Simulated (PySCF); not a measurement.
PySCF input for Sc2(mu-Cl)2(Cl)4 (Cl6Sc2), SMILES [Cl][Sc]([Cl])[Cl].[Cl][Sc]([Cl])[Cl] (of the two monomers; the molecule is their bridged dimer), neutral, multiplicity 1, TDA-CAM-B3LYP/def2-SVPD. The structure is a stationary point at B3LYP-D3(BJ)/def2-SVP.

```python
import numpy as np
from pyscf import gto, scf, dft, tdscf

mol = gto.M(
    atom='''
    Sc   -0.00000000   -0.00000001    1.78670082
    Sc    0.00000000    0.00000001   -1.78670082
    Cl   -1.72916926   -0.00000000   -0.00000000
    Cl   -0.00000000    1.91522992    2.97959519
    Cl    0.00000000   -1.91522992    2.97959519
    Cl    1.72916926    0.00000000    0.00000000
    Cl   -0.00000000    1.91522992   -2.97959519
    Cl    0.00000000   -1.91522992   -2.97959519
    ''',
    basis='def2-SVPD',
    charge=0,
    spin=0,
    symmetry=True,
    max_memory=1600,
    verbose=4,
)
mf = dft.RKS(mol, xc='cam-b3lyp').density_fit(auxbasis='def2-universal-jkfit')
mf.grids.level = 3
mf.conv_tol = 1e-9
mf.max_cycle = 100
mf.kernel()
mf.grids = dft.Grids(mol).set(level=1).build(with_non0tab=True)  # coarser grid for the response kernel
td = tdscf.TDA(mf)
td.singlet = True
td.nstates = 6
td.conv_tol = 1e-4
td.positive_eig_threshold = 1e-6
td.kernel(x0=td.get_init_guess(mf, 11))
td.analyze()
tt = tdscf.TDA(mf)
tt.singlet = False
tt.nstates = 2
tt.conv_tol = 1e-4
tt.positive_eig_threshold = 1e-6
tt.kernel(x0=tt.get_init_guess(mf, 7))
tt.analyze(verbose=3)
```

Output:

```
PySCF version 2.14.0

[INPUT] verbose = 4
[INPUT] num. atoms = 8
[INPUT] num. electrons = 144
[INPUT] charge = 0
[INPUT] spin (= nelec alpha-beta = 2S) = 0
[INPUT] symmetry True subgroup None
[INPUT] Mole.unit = angstrom
[INPUT] Symbol           X                Y                Z      unit          X                Y                Z       unit  Magmom
[INPUT]  1 Sc     0.000000000000  -0.000000010000   1.786700820000 AA    0.000000000000  -0.000000018897   3.376375216336 Bohr   0.0
[INPUT]  2 Sc     0.000000000000   0.000000010000  -1.786700820000 AA    0.000000000000   0.000000018897  -3.376375216336 Bohr   0.0
[INPUT]  3 Cl    -1.729169260000   0.000000000000   0.000000000000 AA   -3.267656324417   0.000000000000   0.000000000000 Bohr   0.0
[INPUT]  4 Cl     0.000000000000   1.915229920000   2.979595190000 AA    0.000000000000   3.619260014373   5.630618871171 Bohr   0.0
[INPUT]  5 Cl     0.000000000000  -1.915229920000   2.979595190000 AA    0.000000000000  -3.619260014373   5.630618871171 Bohr   0.0
[INPUT]  6 Cl     1.729169260000   0.000000000000   0.000000000000 AA    3.267656324417   0.000000000000   0.000000000000 Bohr   0.0
[INPUT]  7 Cl     0.000000000000   1.915229920000  -2.979595190000 AA    0.000000000000   3.619260014373  -5.630618871171 Bohr   0.0
[INPUT]  8 Cl     0.000000000000  -1.915229920000  -2.979595190000 AA    0.000000000000  -3.619260014373  -5.630618871171 Bohr   0.0

nuclear repulsion = 1380.21171202582
point group symmetry = D2h
symmetry origin: [0. 0. 0.]
symmetry axis x: [1. 0. 0.]
symmetry axis y: [0.00000000e+00 1.00000000e+00 1.53663675e-09]
symmetry axis z: [ 0.00000000e+00 -1.53663675e-09  1.00000000e+00]
num. orbitals of irrep Ag = 47
num. orbitals of irrep B1g = 17
num. orbitals of irrep B2g = 22
num. orbitals of irrep B3g = 29
num. orbitals of irrep Au = 13
num. orbitals of irrep B1u = 40
num. orbitals of irrep B2u = 33
num. orbitals of irrep B3u = 29
number of shells = 90
number of NR pGTOs = 422
number of NR cGTOs = 230
basis = def2-SVPD
ecp = {}


[settings echo left out]
init E= -4282.82494678183
HOMO (B2u) = -0.453092784024037  LUMO (Ag) = -0.29482768443778  gap/eV = 4.30661
cycle= 1 E= -4282.18259428698  delta_E= 0.642  |g|= 0.619  |ddm|= 3.93
HOMO (B2u) = -0.368442596742496  LUMO (Ag) = -0.00313624405398016  gap/eV = 9.94049
cycle= 2 E= -4282.18978622275  delta_E= -0.00719  |g|= 0.598  |ddm|= 2.56
HOMO (B2u) = -0.389460061435003  LUMO (Ag) = -0.10571950472828  gap/eV = 7.72097
cycle= 3 E= -4282.3065639613  delta_E= -0.117  |g|= 0.127  |ddm|= 1.08
HOMO (B2u) = -0.401730298447049  LUMO (Ag) = -0.0998098984186693  gap/eV = 8.21567
cycle= 4 E= -4282.31092648031  delta_E= -0.00436  |g|= 0.0272  |ddm|= 0.178
HOMO (B2u) = -0.398987649885716  LUMO (Ag) = -0.100036325838461  gap/eV = 8.13488
cycle= 5 E= -4282.31114794026  delta_E= -0.000221  |g|= 0.0081  |ddm|= 0.0431
HOMO (B2u) = -0.399134815788867  LUMO (Ag) = -0.0986164167415122  gap/eV = 8.17752
cycle= 6 E= -4282.31117249975  delta_E= -2.46e-05  |g|= 0.00151  |ddm|= 0.0198
HOMO (B2u) = -0.399171388461033  LUMO (Ag) = -0.0987773152033038  gap/eV = 8.17414
cycle= 7 E= -4282.31117414239  delta_E= -1.64e-06  |g|= 0.000552  |ddm|= 0.0043
HOMO (B2u) = -0.399140131624501  LUMO (Ag) = -0.098777520733601  gap/eV = 8.17328
cycle= 8 E= -4282.31117436055  delta_E= -2.18e-07  |g|= 0.000119  |ddm|= 0.00126
HOMO (B2u) = -0.399148646493493  LUMO (Ag) = -0.0987675532828431  gap/eV = 8.17379
cycle= 9 E= -4282.31117437683  delta_E= -1.63e-08  |g|= 2.72e-05  |ddm|= 0.000395
HOMO (B2u) = -0.399147991106027  LUMO (Ag) = -0.0987702710546821  gap/eV = 8.17369
cycle= 10 E= -4282.3111743774  delta_E= -5.77e-10  |g|= 7.37e-06  |ddm|= 7.93e-05
HOMO (B2u) = -0.39914827099837  LUMO (Ag) = -0.0987717250697973  gap/eV = 8.17366
Extra cycle  E= -4282.31117437743  delta_E= -2.36e-11  |g|= 6e-06  |ddm|= 1.96e-05
converged SCF energy = -4282.31117437743
tot grids = 52776
Overwritten attributes  positive_eig_threshold  of <class 'pyscf.tdscf.rks.TDA'>


******** <class 'pyscf.tdscf.rks.TDA'> for <class 'pyscf.df.df_jk.DFSymAdaptedRKS'> ********
nstates = 6 singlet
deg_eia_thresh = 1.000e-03
wfnsym = None
conv_tol = 0.0001
eigh lindep = 1e-12
eigh level_shift = 0
eigh max_cycle = 100


Excitation energies (eV)
[5.00700557 5.06606362 5.20961994 5.3265717  5.33615276 5.3443491 ]

** Singlet excitation energies and oscillator strengths **
Excited State   1:  B2u      5.00701 eV    247.62 nm  f=0.0017
      71 -> 76        0.27910
      71 -> 81       -0.14087
      72 -> 73       -0.63030
Excited State   2:  B3g      5.06606 eV    244.73 nm  f=0.0000
      71 -> 73       -0.61462
      72 -> 76        0.30690
      72 -> 81       -0.14681
Excited State   3:  B1g      5.20962 eV    237.99 nm  f=0.0000
      67 -> 76        0.26972
      67 -> 81       -0.11296
      70 -> 73       -0.63746
Excited State   4:  B2g      5.32657 eV    232.77 nm  f=0.0000
      68 -> 73        0.21109
      69 -> 76       -0.12731
      71 -> 77        0.40076
      72 -> 74        0.50976
Excited State   5:  B3u      5.33615 eV    232.35 nm  f=0.0022
      68 -> 76        0.19580
      69 -> 73       -0.34459
      71 -> 74       -0.43380
      72 -> 77       -0.36841
Excited State   6:   Au      5.34435 eV    231.99 nm  f=0.0000
      67 -> 73       -0.59870
      70 -> 76        0.33288
      70 -> 81       -0.12199

** Transition electric dipole moments (AU) **
state          X           Y           Z        Dip. S.      Osc.
  1        -0.0000     -0.1174      0.0000      0.0138      0.0017
  2        -0.0000      0.0000     -0.0000      0.0000      0.0000
  3         0.0000      0.0000      0.0000      0.0000      0.0000
  4        -0.0000      0.0000     -0.0000      0.0000      0.0000
  5        -0.1311     -0.0000      0.0000      0.0172      0.0022
  6        -0.0000     -0.0000      0.0000      0.0000      0.0000

** Transition velocity dipole moments (imaginary part, AU) **
state          X           Y           Z        Dip. S.      Osc.
  1        -0.0000     -0.0131      0.0000      0.0002      0.0006
  2        -0.0000      0.0000     -0.0000      0.0000      0.0000
  3         0.0000      0.0000      0.0000      0.0000      0.0000
  4        -0.0000      0.0000     -0.0000      0.0000      0.0000
  5         0.0043     -0.0000      0.0000      0.0000      0.0001
  6        -0.0000     -0.0000     -0.0000      0.0000      0.0000

** Transition magnetic dipole moments (imaginary part, AU) **
state          X           Y           Z
  1         0.0000      0.0000      0.0000
  2        -0.0028      0.0000     -0.0000
  3        -0.0000     -0.0000     -1.1173
  4         0.0000      0.1667      0.0000
  5        -0.0000      0.0000     -0.0000
  6        -0.0000     -0.0000      0.0000


******** <class 'pyscf.tdscf.rks.TDA'> for <class 'pyscf.df.df_jk.DFSymAdaptedRKS'> ********
nstates = 2 triplet
deg_eia_thresh = 1.000e-03
wfnsym = None
conv_tol = 0.0001
eigh lindep = 1e-12
eigh level_shift = 0
eigh max_cycle = 100


Excitation energies (eV)
[4.96832254 5.02358239]

** Triplet excitation energies and oscillator strengths **
Excited State   1:  B2u      4.96832 eV    249.55 nm  f=0.0000
Excited State   2:  B3g      5.02358 eV    246.80 nm  f=0.0000
```

Self-consistency was reached.
